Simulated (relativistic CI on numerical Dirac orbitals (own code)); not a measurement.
# Electric-dipole transitions in At⁷³⁺

Method of calculation: Dirac-Coulomb-Breit CI, orbitals from a KLI potential per configuration, a model potential for QED, unscaled Slater integrals (own radial code, finite nucleus).

Configurations in the expansion (outside the closed core [Ne]): 3s2, 3s.3p, 3p2, 3s.3d, 3d2, 3p.3d, 3p.4s, 3d.4s, 3s.4s, 3s.4p, 3s.4d, 3s.4f, 3s.5s, 3s.5p, 3s.5d, 4s2, 3s.5f, 3s.5g, 3s.6s, 3s.6p, 3s.6d. Levels of other configurations are missing.

| λ vac (nm) | Lower | Upper | A (s⁻¹) | log gf | S velocity/length |
| --- | --- | --- | --- | --- | --- |
| 0.21037 | 3s.3p 3P°_2 [5] | 3s.5d 3D_3 [66] | 1.15e+14 | -0.27 | 0.97 |
| 0.21887 | 3s.3d 3D_1 [9] | 3s.5f 3F°_2 [68] | 1.37e+14 | -0.31 | 0.98 |
| 0.21959 | 3s.3d 3D_2 [10] | 3s.5f 3F°_3 [69] | 1.19e+14 | -0.22 | 0.98 |
| 0.22452 | 3s.3d 3D_3 [11] | 3s.5f 3F°_4 [70] | 1.53e+14 | 0.02 | 0.98 |
| 0.22525 | 3s.3d 1D_2 [12] | 3s.5f 1F°_3 [71] | 1.46e+14 | -0.11 | 0.98 |
| 0.25740 | 3s.3p 3P°_0 [2] | 3s.4d 3D_1 [44] | 1.08e+14 | -0.49 | 0.98 |
| 0.25839 | 3s.3p 3P°_1 [3] | 3s.4d 3D_2 [45] | 1.58e+14 | -0.10 | 0.98 |
| 0.26899 | 3s2 1S_0 [1] | 3s.4p 3P°_1 [39] | 8.02e+13 | -0.58 | 0.99 |
| 0.29772 | 3s.3p 3P°_2 [5] | 3s.4d 3D_3 [46] | 2.17e+14 | 0.31 | 0.98 |
| 0.30079 | 3s.3p 1P°_1 [6] | 3s.4d 1D_2 [47] | 1.94e+14 | 0.12 | 0.98 |
| 0.30995 | 3p2 1D_2 [7] | 3s.4f 3F°_3 [49] | 8.92e+13 | -0.05 | 0.99 |
| 0.31293 | 3s.3d 3D_1 [9] | 3s.4f 3F°_2 [48] | 3.86e+14 | 0.45 | 0.99 |
| 0.31423 | 3s.3d 3D_2 [10] | 3s.4f 3F°_3 [49] | 3.33e+14 | 0.54 | 0.99 |
| 0.32341 | 3s.3d 3D_3 [11] | 3s.4f 3F°_4 [50] | 4.42e+14 | 0.80 | 0.99 |
| 0.32448 | 3s.3d 1D_2 [12] | 3s.4f 1F°_3 [51] | 4.16e+14 | 0.66 | 0.98 |
| 0.34246 | 3s.3p 3P°_2 [5] | 3s.4s 3S_1 [36] | 8.64e+13 | -0.34 | 0.98 |
| 0.65640 | 3s.4p 3P°_2 [42] | 3s.5d 3D_3 [66] | 4.09e+13 | 0.27 | 1.00 |
| 0.68022 | 3s.4d 3D_2 [45] | 3s.5f 3F°_3 [69] | 7.23e+13 | 0.55 | 1.00 |
| 0.68025 | 3s.4d 3D_1 [44] | 3s.5f 3F°_2 [68] | 6.59e+13 | 0.36 | 1.00 |
| 0.70038 | 3s.4d 1D_2 [47] | 3s.5f 1F°_3 [71] | 7.42e+13 | 0.58 | 1.00 |
| 0.70043 | 3s.4d 3D_3 [46] | 3s.5f 3F°_4 [70] | 7.77e+13 | 0.71 | 1.00 |
| 0.71839 | 3s.4f 3F°_2 [48] | 3s.5g 3G_3 [72] | 1.21e+14 | 0.81 | 1.00 |
| 0.71968 | 3s.4f 3F°_3 [49] | 3s.5g 3G_4 [73] | 1.24e+14 | 0.94 | 1.00 |
| 0.72704 | 3s.4f 3F°_4 [50] | 3s.5g 3G_5 [74] | 1.29e+14 | 1.05 | 1.00 |
| 0.72992 | 3s.4f 1F°_3 [51] | 3s.5g 1G_4 [75] | 1.24e+14 | 0.95 | 1.00 |
| 1.2666 | 3p.3d 3F°_2 [13] | 3d2 3F_2 [27] | 5.47e+12 | -0.18 | 0.99 |
| 1.2718 | 3s.3p 3P°_1 [3] | 3s.3d 3D_2 [10] | 1.04e+13 | 0.10 | 1.02 |
| 1.2720 | 3s.3p 3P°_0 [2] | 3s.3d 3D_1 [9] | 3.85e+12 | -0.55 | 1.03 |
| 1.2856 | 3p2 3P_0 [4] | 3p.3d 3D°_1 [14] | 7.09e+12 | -0.28 | 1.03 |
| 1.2872 | 3p.3d 3F°_3 [16] | 3d2 1G_4 [31] | 4.64e+12 | 0.02 | 1.09 |
| 1.2913 | 3p2 1D_2 [7] | 3p.3d 3D°_2 [19] | 5.34e+12 | -0.18 | 1.01 |
| 1.3013 | 3s.3p 3P°_2 [5] | 3p2 3P_2 [17] | 6.84e+12 | -0.06 | 0.99 |
| 1.3092 | 3s.3d 3D_3 [11] | 3p.3d 3D°_3 [25] | 3.77e+12 | -0.17 | 0.98 |
| 1.3123 | 3s.3p 3P°_0 [2] | 3p2 3P_1 [8] | 4.33e+12 | -0.47 | 1.00 |
| 1.3158 | 3s.3d 1D_2 [12] | 3p.3d 1P°_1 [26] | 7.07e+12 | -0.26 | 0.90 |
| 1.3181 | 3s2 1S_0 [1] | 3s.3p 1P°_1 [6] | 9.34e+12 | -0.14 | 1.01 |
| 1.3255 | 3p.3d 3D°_1 [14] | 3d2 3F_2 [27] | 4.91e+12 | -0.19 | 1.06 |
| 1.3396 | 3s.3d 3D_1 [9] | 3p.3d 3D°_2 [19] | 3.42e+12 | -0.34 | 0.99 |
| 1.3513 | 3s.3d 3D_2 [10] | 3p.3d 3F°_3 [20] | 1.03e+13 | 0.29 | 1.01 |
| 1.3602 | 3s.3d 3D_3 [11] | 3p.3d 3F°_4 [23] | 6.22e+12 | 0.19 | 1.00 |
| 1.3655 | 3s.3p 1P°_1 [6] | 3p2 3P_2 [17] | 6.66e+12 | -0.03 | 1.00 |
| 1.3699 | 3s.3d 1D_2 [12] | 3p.3d 3P°_2 [24] | 5.12e+12 | -0.14 | 0.97 |
| 3.0064 | 3s.3p 3P°_2 [5] | 3s.3d 3D_3 [11] | 4.94e+11 | -0.33 | 1.06 |
| 3.0491 | 3p2 3P_2 [17] | 3p.3d 3D°_3 [25] | 8.32e+11 | -0.09 | 1.09 |
| 3.2264 | 3s.4s 3S_1 [36] | 3s.4p 3P°_2 [42] | 1.62e+12 | 0.10 | 0.97 |

Terms are leading LS components. Brackets give the number of a level in order of energy, since labels repeat. The list gives strong lines, with weight on those to low levels. Levels whose partners in the same complex of configurations lie outside the list can be far off, and so can their lines. Rates are taken at the computed energies, electric ones in the length gauge. A velocity-to-length ratio far from 1 marks an uncertain rate.

At this charge energies of transitions that change n are usually good to better than 1 %, and those within a shell (Δn = 0) to a few per cent.

Problem. From the table, what is the radiative lifetime of 3s.5d 3D_3?

Solution. The listed rates from this level add up to about 1.56e+14 s⁻¹, 98 % of its decay; with all channels τ = 6.33e-15 s.

LS names give the leading component of a level, which can be under half, so a name can repeat, a term be missing and a line seem to break the LS rules.

Timing: the run behind this needed 1.2 s on one thread (processor not recorded).
